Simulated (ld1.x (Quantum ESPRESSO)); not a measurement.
Debugging a pseudopotential input (Am (Z = 95), ld1.x (Quantum ESPRESSO) 7.5)

Command:

```bash
ld1.x < Am.in > Am.out
```

Input:

```
&input
   title='Am', zed=95., rel=1, dft='PBE', iswitch=3, rmax=20.0,
   config='[Rn] 5f6 6d1 7s2 7p0',
   nld=3, rlderiv=4.10, eminld=-6.0, emaxld=5.0, deld=0.02
 /
 &inputp
   pseudotype=3, lpaw=.true., tm=.true., lloc=-2, rcloc=2.60,
   nlcc=.true., new_core_ps=.true.,
   which_augfun='GAUSS', rmatch_augfun=2.55,
   file_pseudopw='Am.UPF', file_wfcaegen='ae.wfc', file_wfcncgen='nc.wfc', file_beta='beta', file_chi='chi', file_wfcusgen='us.wfc'
 /
6
6S  1  0   2.00   0.00  2.60  2.85  0.0
7S  2  0   2.00   0.00  2.60  2.85  0.0
6P  2  1   6.00   0.00  2.35  2.70  0.0
7P  3  1   0.00   0.00  2.35  2.70  0.0
6D  3  2   1.00   0.00  2.80  3.80  0.0
6D  3  2   0.00   1.35  2.80  3.80  0.0
 &test
   configts(1)='6s2 6p6 6d1 7s2 7p0'
 /
```

This is an input that runs to its end, with one change: mesh end rmax=20.0.

Q: How does the run end?

A: The program runs through. The occupied levels of the test differ from the all-electron ones by at most 0.00004 Ry (unchanged input: 0.00004 Ry). Messages: GAUSS augmentation functions are ususally harder than BESSEL; use BESSEL instead unless you have discontinuity in local potential.

```
     eps = 9.4E-15  iter = 10

     Etot =  -60780.656295 Ry,  -30390.328147 Ha, -826962.957358 eV
     Etotps = -1056.315803 Ry,    -528.157902 Ha,  -14371.908658 eV

     Ekin =     167.410262 Ry,      83.705131 Ha,    2277.732652 eV
     Encl =    -275.879133 Ry,    -137.939566 Ha,   -3753.526823 eV
     Ehrt =      52.633154 Ry,      26.316577 Ha,     716.110539 eV
     Ecxc =   -1000.480086 Ry,    -500.240043 Ha,  -13612.225026 eV
     (Ecc =     -74.197357 Ry,     -37.098679 Ha,   -1009.506471 eV)

     ---------------------- End of pseudopotential test ----------------------
```

Of two timed runs behind this, the shorter needed 0.84 s of wall time and the longer 1.6 s, on one thread (processor not recorded).
